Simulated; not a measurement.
Program: an electronic-structure code.

The input (input.yaml):

```yaml
crystal:
  lattice:
    - [11.16, 0.0, 0.0]
    - [0.0, 7.891312, 0.0]
    - [0.0, 0.0, 18.918484]
  atoms:
    - { symbol: Ca, position: [0.25, 0.25, 0.0528584] }
    - { symbol: Ca, position: [0.75, 0.25, 0.0528584] }
    - { symbol: Ca, position: [0.25, 0.75, 0.0528584] }
    - { symbol: Ca, position: [0.75, 0.75, 0.0528584] }
    - { symbol: Ca, position: [0.00459752, 0.00114209, 0.1536954] }
    - { symbol: Ca, position: [0.49543305, 0.00122556, 0.15371027] }
    - { symbol: Ca, position: [0.0015689, 0.49799809, 0.15223123] }
    - { symbol: Ca, position: [0.49838628, 0.49799364, 0.15225455] }
    - { symbol: Ca, position: [0.24993372, 0.25647204, 0.26309488] }
    - { symbol: Ca, position: [0.74989073, 0.2350179, 0.24639847] }
    - { symbol: Ca, position: [0.2499638, 0.74542531, 0.25005023] }
    - { symbol: Ca, position: [0.74988833, 0.74852123, 0.24525466] }
    - { symbol: Ca, position: [0.00163599, -0.01880045, 0.35479735] }
    - { symbol: Ca, position: [0.4982717, -0.01862854, 0.35480754] }
    - { symbol: Ca, position: [-0.02763672, 0.48949226, 0.3504353] }
    - { symbol: Ca, position: [0.52760851, 0.48948917, 0.35032028] }
    - { symbol: Ca, position: [0.24996917, 0.66725333, 0.43583877] }
basis:
  ecutwfc: 420.0
kpoints:
  mp_grid: { grid: [2, 2, 1] }
hamiltonian:
  xc: pbe
  dispersion: d3bj
scf:
  occupations: { method: fermi_dirac, width: 0.15 }
  lower_state_search: "off"
  max_iter: 71
neb:
  images: 5
  f_tol: 0.05
  initial_path: idpp
  max_iterations: 8
  optimiser: fire
  spring: 2.0
  constraints: [{ sites: [0, 1, 2, 3] }]
  final_atoms:
    - { symbol: Ca, position: [0.25, 0.25, 0.0528584] }
    - { symbol: Ca, position: [0.75, 0.25, 0.0528584] }
    - { symbol: Ca, position: [0.25, 0.75, 0.0528584] }
    - { symbol: Ca, position: [0.75, 0.75, 0.0528584] }
    - { symbol: Ca, position: [0.00459752, 0.00114209, 0.1536954] }
    - { symbol: Ca, position: [0.49543305, 0.00122556, 0.15371027] }
    - { symbol: Ca, position: [0.0015689, 0.49799809, 0.15223123] }
    - { symbol: Ca, position: [0.49838628, 0.49799364, 0.15225455] }
    - { symbol: Ca, position: [0.24993372, 0.25647204, 0.26309488] }
    - { symbol: Ca, position: [0.74989073, 0.2350179, 0.24639847] }
    - { symbol: Ca, position: [0.2499638, 0.74542531, 0.25005023] }
    - { symbol: Ca, position: [0.74988833, 0.74852123, 0.24525466] }
    - { symbol: Ca, position: [0.00163599, -0.01880045, 0.35479735] }
    - { symbol: Ca, position: [0.4982717, -0.01862854, 0.35480754] }
    - { symbol: Ca, position: [-0.02763672, 0.48949226, 0.3504353] }
    - { symbol: Ca, position: [0.52760851, 0.48948917, 0.35032028] }
    - { symbol: Ca, position: [0.24996917, 0.66725333, 0.43583877] }
  order_check: true
```

Launched with:

```bash
$ dft run input.yaml --threads 4 --pin off --max-ram 10240MiB --backend cpu --events-out ev --progress --plain --runs-dir out
```

Problem. Does this input run?

Solution. The input was rejected before any iteration.

```
Error: invalid value for `neb.final_atoms`: is identical to crystal.atoms — the two endpoints must differ for a path to exist
```

The PBE-D3(BJ) path search behind this (17 atoms in its input) lasted 0.03 s of wall time on 4 threads of Intel Xeon Platinum 8488C (Sapphire Rapids). The host was shared, and the program was a development build.
